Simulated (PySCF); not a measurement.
NICS in isomers of C11H7F.

NICS is the negative of the GIAO shielding at a point without a nucleus: at the ring centre (0) and 1 Å above and below it (1); zz is the component along the ring normal. Level: GIAO PBE0/pcSseg-1 (PySCF, non-relativistic, gas phase) on the GFN2-xTB geometries, one conformer each. Atom numbers follow the mapped SMILES.

Question: Order these rings by mean NICS(1)zz, lowest (most negative) first (ppm).
A. ring C3–C4–C5–C7–C8–C9 in `[CH:1]#[C:2][c:3]1[cH:4][c:5]([F:6])[cH:7][c:8]2[c:9]1[CH2:10][CH:11]=[CH:12]2`
B. ring C6–C7–C8–C9–C10–C12 in `[CH:1]#[C:2][CH2:3][C:4]#[C:5][c:6]1[cH:7][cH:8][cH:9][c:10]([F:11])[cH:12]1`
C. ring C3–C4–C5–C7–C9 in `[CH:1]#[C:2][C:3]1=[CH:4][C:5](=[CH2:6])[C:7]([F:8])=[C:9]1[C:10]#[C:11][CH3:12]`
D. ring C3–C4–C5–C6–C8–C9 in `[CH:1]#[C:2][c:3]1[cH:4][cH:5][c:6]([F:7])[cH:8][c:9]1[C:10]1=[CH:11][CH2:12]1`

Answer: B (-26.5), A (-25.4), D (-24.2), C (-0.6).

| SMILES | ring | NICS(0) | NICS(1) | NICS(1)zz | HOMA | rms pucker (Å) | ring atoms with four or more neighbours |
| --- | --- | --- | --- | --- | --- | --- | --- |
| C#CCC#Cc1cccc(F)c1 | 6-membered carbocycle; formal bonds all aromatic | -10.1 | -11.1 | -26.5 | 0.99 | 0.00 | 0 |
| C#Cc1cc(F)cc2c1CC=C2 | 6-membered carbocycle; formal bonds all aromatic | -10.0 | -11.0 | -25.4 | 0.98 | 0.00 | 0 |
| C#Cc1ccc(F)cc1C1=CC1 | 6-membered carbocycle; formal bonds all aromatic | -9.3 | -10.5 | -24.2 | 0.97 | 0.00 | 0 |
| C#CC1=CC(=C)C(F)=C1C#CC | 5-membered carbocycle; formal bonds 2 double, 3 single | -2.6 | -3.4 | -0.6 | -0.07 | 0.00 | 0 |

NICS(0) gives the same order. The isotropic NICS(1) gives the same order. Over the 4 rings with a HOMA value its correlation coefficient with NICS(1)zz is -1.00. HOMA uses Krygowski's 1993 parameters. NICS(1) and NICS(1)zz are means over the two faces.

Time and hardware: 4 timed runs behind this (PBE0/pcSseg-1 NMR shielding; inputs of 19 atoms) took 58 to 82 s of wall time each, on one thread of Arm Neoverse V1. The hosts were shared with other jobs.
